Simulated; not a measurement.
Born–Oppenheimer molecular dynamics of ClH8NSi2 (12 atoms, charge 0, multiplicity 1). It starts from a rough guess of a transition structure, not a stationary point.

These are results of an electronic-structure code, UKS PBE0/STO-3G, not measurements.

```yaml
ensemble: NVE (velocity Verlet)
time_step: 0.5 fs
steps_asked: 150
starting_velocities_drawn_for: 100 K
seed: 484488
```

Frames 5 fs apart, positions in Å, forces in eV/Å.

Velocities at 10.0 fs (Å/ps):

```
Si 7.93 7.98 -4.27
N -0.11 -1.08 -4.39
H 19.65 6.73 1.58
H -26.69 4.01 -3.42
Cl -2.14 -4.02 -0.59
H 48.24 -40.41 5.52
Si -6.35 1.20 4.69
H -7.82 -41.03 13.78
H 2.77 -0.37 38.57
H -8.77 -3.63 8.32
H -2.69 -34.84 25.57
H 8.11 9.96 -19.55
```

```xyz
12
Properties=species:S:1:pos:R:3:forces:R:3 time_fs=10.0 energy_less_start_eV=-0.814 T=728
Si -1.121 0.199 0.374 1.93 1.61 -1.36
N 0.306 -1.246 0.935 5.97 1.20 -4.52
H -1.406 0.279 1.812 0.39 0.03 -0.42
H -1.948 1.255 -0.130 -0.80 0.34 0.00
Cl -2.158 -1.397 -0.537 -0.21 -0.51 -0.12
H 1.351 -1.040 0.164 -4.94 -0.80 3.61
Si 0.815 1.000 -1.003 -1.93 -0.30 0.28
H 0.253 -2.264 0.794 -0.69 -1.62 0.24
H 0.775 -1.118 1.849 0.24 -0.03 1.30
H 0.693 0.473 -2.397 0.08 0.50 1.08
H 2.190 0.737 -0.611 -0.12 -0.16 0.12
H 0.715 2.453 -1.027 0.09 -0.25 -0.22
12
Properties=species:S:1:pos:R:3:forces:R:3 time_fs=15.0 energy_less_start_eV=-1.420 T=1204
Si -1.077 0.247 0.345 -0.47 1.44 -2.34
N 0.352 -1.265 0.902 -8.59 -3.61 8.09
H -1.263 0.319 1.776 0.28 0.13 0.10
H -2.104 1.254 -0.117 0.75 -0.70 0.48
Cl -2.169 -1.417 -0.540 0.47 0.25 0.33
H 1.148 -1.280 0.486 10.33 0.51 -6.17
Si 0.777 1.005 -0.976 -0.62 0.13 1.89
H 0.158 -2.351 0.908 -0.48 2.07 -0.09
H 0.701 -1.147 1.930 -0.94 0.15 -1.38
H 0.654 0.486 -2.279 -0.11 -0.49 -0.93
H 2.106 0.571 -0.491 -0.72 0.34 -0.17
H 0.769 2.450 -1.134 0.12 -0.20 0.19
12
Properties=species:S:1:pos:R:3:forces:R:3 time_fs=20.0 energy_less_start_eV=-1.618 T=1347
Si -1.036 0.304 0.299 -0.60 -1.19 -0.58
N 0.381 -1.322 0.911 4.17 -0.65 -1.04
H -1.052 0.388 1.747 0.10 0.16 -0.07
H -2.145 1.145 -0.015 -0.35 0.75 -0.19
Cl -2.177 -1.437 -0.540 0.96 0.76 0.60
H 1.545 -1.461 0.410 -5.50 0.12 2.65
Si 0.732 1.011 -0.939 -1.16 -0.36 -1.21
H -0.098 -2.266 1.000 0.56 -0.14 -0.76
H 0.512 -1.107 1.950 0.74 0.05 -0.61
H 0.599 0.428 -2.277 0.06 0.08 0.55
H 1.913 0.465 -0.390 0.94 0.05 0.29
H 0.851 2.414 -1.203 0.07 0.36 0.35
12
Properties=species:S:1:pos:R:3:forces:R:3 time_fs=25.0 energy_less_start_eV=-1.632 T=1358
Si -1.001 0.354 0.247 -3.28 -1.52 1.34
N 0.436 -1.386 0.918 -9.89 2.38 2.96
H -0.823 0.491 1.696 -0.26 0.01 -0.45
H -2.212 1.161 0.064 0.53 0.20 -0.15
Cl -2.178 -1.451 -0.537 1.30 1.21 0.75
H 1.267 -1.657 0.657 8.81 -2.97 -2.92
Si 0.682 1.014 -0.908 2.41 0.10 -1.63
H -0.217 -2.218 0.931 0.60 0.42 -0.10
H 0.492 -1.058 1.903 0.31 -0.27 0.12
H 0.554 0.370 -2.204 0.16 0.14 0.16
H 1.854 0.403 -0.258 -0.39 0.68 -0.47
H 0.942 2.427 -1.188 -0.30 -0.39 0.40
12
Properties=species:S:1:pos:R:3:forces:R:3 time_fs=30.0 energy_less_start_eV=-1.042 T=901
Si -0.994 0.391 0.205 -4.46 -1.79 1.60
N 0.446 -1.438 0.932 2.73 -2.34 0.17
H -0.648 0.597 1.579 -0.42 -0.22 0.61
H -2.186 1.238 0.100 0.40 -0.09 -0.20
Cl -2.170 -1.457 -0.529 1.35 1.53 0.85
H 1.486 -2.038 0.733 -4.29 2.45 0.80
Si 0.649 1.019 -0.891 3.00 0.43 -2.00
H -0.342 -2.229 0.830 1.81 1.57 1.24
H 0.562 -1.043 1.977 -0.59 -2.01 -2.17
H 0.548 0.331 -2.124 0.26 -0.08 -0.92
H 1.765 0.467 -0.203 0.58 -0.04 0.11
H 0.969 2.393 -1.091 -0.37 0.59 -0.10
12
Properties=species:S:1:pos:R:3:forces:R:3 time_fs=35.0 energy_less_start_eV=-1.535 T=1270
Si -1.022 0.411 0.178 -2.99 -2.07 2.26
N 0.481 -1.503 0.936 -2.22 1.82 -1.07
H -0.582 0.644 1.554 -0.79 -0.61 -0.07
H -2.102 1.323 0.087 -0.83 0.44 -0.29
Cl -2.154 -1.453 -0.515 1.19 1.83 0.88
H 1.214 -2.152 0.888 3.65 -2.45 -1.11
Si 0.643 1.026 -0.892 3.58 0.08 -3.12
H -0.309 -2.152 0.936 -1.50 -0.80 -0.20
H 0.543 -1.284 1.915 -0.02 1.04 2.49
H 0.604 0.307 -2.191 0.35 0.87 0.65
H 1.778 0.543 -0.145 0.10 0.00 -0.19
H 0.901 2.452 -1.008 -0.52 -0.17 -0.23
12
Properties=species:S:1:pos:R:3:forces:R:3 time_fs=40.0 energy_less_start_eV=-1.532 T=1281
Si -1.078 0.416 0.169 -2.79 -0.15 0.28
N 0.505 -1.562 0.937 -1.45 -4.20 4.81
H -0.689 0.558 1.547 -0.55 -0.48 0.37
H -2.142 1.454 0.015 0.53 -0.97 0.00
Cl -2.129 -1.436 -0.495 0.66 1.60 0.65
H 1.279 -2.420 0.871 -2.20 2.20 -0.01
Si 0.665 1.036 -0.917 2.23 0.74 0.15
H -0.497 -2.191 1.018 3.43 1.60 -0.88
H 0.539 -1.438 2.115 0.45 0.00 -3.69
H 0.739 0.439 -2.189 0.15 -0.20 -1.03
H 1.823 0.617 -0.128 -0.32 0.20 -0.43
H 0.723 2.490 -0.979 -0.15 -0.32 -0.21
12
Properties=species:S:1:pos:R:3:forces:R:3 time_fs=45.0 energy_less_start_eV=-2.311 T=1872
Si -1.154 0.418 0.163 0.74 -1.02 -0.06
N 0.515 -1.655 0.987 2.62 0.46 -4.46
H -0.931 0.363 1.600 -0.28 0.01 -0.27
H -2.127 1.423 -0.067 -0.82 0.43 -0.11
Cl -2.100 -1.409 -0.470 0.05 0.69 0.15
H 1.124 -2.471 0.787 1.07 -0.04 -0.24
Si 0.705 1.049 -0.945 -0.83 -0.18 -1.01
H -0.339 -2.127 0.922 -4.07 -1.46 -0.06
H 0.650 -1.510 1.934 0.65 0.77 4.91
H 0.904 0.572 -2.325 -0.30 0.12 0.76
H 1.842 0.726 -0.180 0.83 -0.05 0.46
H 0.508 2.472 -0.997 0.33 0.27 -0.08
12
Properties=species:S:1:pos:R:3:forces:R:3 time_fs=50.0 energy_less_start_eV=-1.465 T=1231
Si -1.227 0.413 0.156 1.36 0.90 -0.21
N 0.541 -1.748 1.011 -2.46 0.38 1.91
H -1.232 0.176 1.602 0.28 0.65 -0.40
H -2.238 1.427 -0.164 0.22 -0.36 0.18
Cl -2.071 -1.378 -0.445 -0.95 -1.03 -0.86
H 1.156 -2.549 0.707 0.01 -0.21 0.49
Si 0.741 1.063 -0.978 -0.76 0.59 1.50
H -0.575 -2.163 0.828 4.52 1.27 1.80
H 0.820 -1.541 2.145 -1.70 -1.64 -3.99
H 1.008 0.705 -2.350 -0.32 -0.46 0.07
H 1.973 0.841 -0.179 -0.90 0.26 -0.51
H 0.372 2.483 -1.035 0.70 -0.35 0.04
12
Properties=species:S:1:pos:R:3:forces:R:3 time_fs=55.0 energy_less_start_eV=-1.046 T=912
Si -1.288 0.415 0.147 2.07 2.18 -0.83
N 0.556 -1.832 1.042 7.93 1.08 -6.41
H -1.470 0.133 1.541 0.71 0.83 0.66
H -2.326 1.382 -0.225 0.40 -0.15 0.12
Cl -2.048 -1.353 -0.426 -1.36 -2.68 -1.59
H 1.197 -2.639 0.690 -1.68 1.42 0.44
Si 0.768 1.081 -1.000 -2.60 0.14 1.40
H -0.325 -2.110 1.024 -7.91 -3.10 -1.04
H 0.736 -1.810 1.962 1.89 0.53 7.13
H 1.039 0.737 -2.360 -0.24 -0.67 -0.29
H 1.969 0.999 -0.251 0.50 -0.22 0.49
H 0.386 2.455 -1.069 0.29 0.63 -0.07
12
Properties=species:S:1:pos:R:3:forces:R:3 time_fs=60.0 energy_less_start_eV=-0.802 T=722
Si -1.330 0.434 0.133 3.19 2.15 0.53
N 0.609 -1.898 1.047 -5.30 -0.40 6.14
H -1.543 0.281 1.580 0.81 0.60 -0.36
H -2.355 1.325 -0.274 -0.46 0.73 -0.37
Cl -2.034 -1.347 -0.417 -1.43 -3.07 -1.54
H 1.097 -2.726 0.691 0.94 -2.02 -0.68
Si 0.776 1.101 -1.010 -1.82 0.51 0.77
H -0.559 -2.351 1.117 4.99 1.73 -0.72
H 0.807 -2.063 2.243 -0.31 0.65 -4.56
H 1.007 0.627 -2.397 -0.33 -0.06 1.04
H 2.018 1.111 -0.249 -0.36 -0.53 -0.05
H 0.479 2.525 -1.120 0.10 -0.28 -0.20
12
Properties=species:S:1:pos:R:3:forces:R:3 time_fs=65.0 energy_less_start_eV=-1.079 T=943
Si -1.347 0.473 0.121 1.89 3.19 -1.07
N 0.620 -1.981 1.108 7.15 0.82 -7.01
H -1.438 0.561 1.569 0.30 -0.11 -0.11
H -2.428 1.381 -0.377 0.88 -0.58 0.32
Cl -2.030 -1.360 -0.418 -0.71 -1.91 -0.55
H 1.035 -2.913 0.650 0.46 2.53 0.19
Si 0.766 1.125 -1.011 -1.90 0.55 2.32
H -0.214 -2.374 1.060 -9.27 -2.43 0.20
H 0.901 -2.202 1.987 1.77 -0.86 6.68
H 0.909 0.477 -2.264 0.08 -0.40 -0.59
H 2.010 1.104 -0.242 -0.50 -0.53 -0.11
H 0.592 2.555 -1.218 -0.15 -0.28 -0.26
```

Of the whole run (75 fs, mean temperature of the second half 1378 K): The conserved energy stayed within 2.6 meV per atom of its start (net change 0.21 meV per atom), so there is no drift, though single steps change it by up to 26 meV in the whole system, a sign of fast motions only just resolved. The system heated up, since it started high on the potential surface and ran downhill. A run of 0.075 ps of so small a system gives no equilibrium averages. The orbitals stay closed-shell, which can raise the energy where a bond breaks towards radicals; this wasn't checked here. Limits of this set-up: minimal basis.

Run time: 8 min on 1 thread of Intel(R) Xeon(R) CPU @ 2.60GHz (Ice Lake) (shared host), peak memory 0.17 GiB.
